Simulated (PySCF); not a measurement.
C2H4ClFOSi. Atoms are numbered in the order given.

```xyz
10

C     -2.1815    -0.5734    -0.3609
C     -1.0333    -0.7143     0.6062
O     -1.1641    -1.0646     1.7613
Si     0.7481    -0.2716     0.0266
F      0.9989    -0.8852    -1.4580
Cl     0.8656     1.7873    -0.1129
H     -2.2296     0.4706    -0.7154
H     -3.1277    -0.8547     0.1228
H     -1.9986    -1.2003    -1.2499
H      1.7790    -0.7865     0.9490
```

Geometry: B3LYP-D3(BJ)/def2-SVP. The structure was generated by enumeration; whether it is a known compound was not checked. Other conformers were not sampled.

Vertical ionisation energy (IE) and electron affinity (EA) in eV. Rows of orbital energies are one-electron estimates. Where ΔSCF, EOM or ADC give a negative EA the extra electron is unbound and the value depends on the basis.

| level | IE | EA |
|---|---|---|
| −ε(HOMO), −ε(LUMO), HF/def2-TZVP (PySCF) | … | … |
| −ε(HOMO), −ε(LUMO), PBE/def2-TZVP (PySCF) | 5.92 | 2.92 |

**Question.** Complete the blanks. (The exact figures need the calculation; the answer reports its results.)

**Answer.** 
- −ε(HOMO), −ε(LUMO), HF/def2-TZVP (PySCF), IE: 11.10
- −ε(HOMO), −ε(LUMO), HF/def2-TZVP (PySCF), EA: -2.26
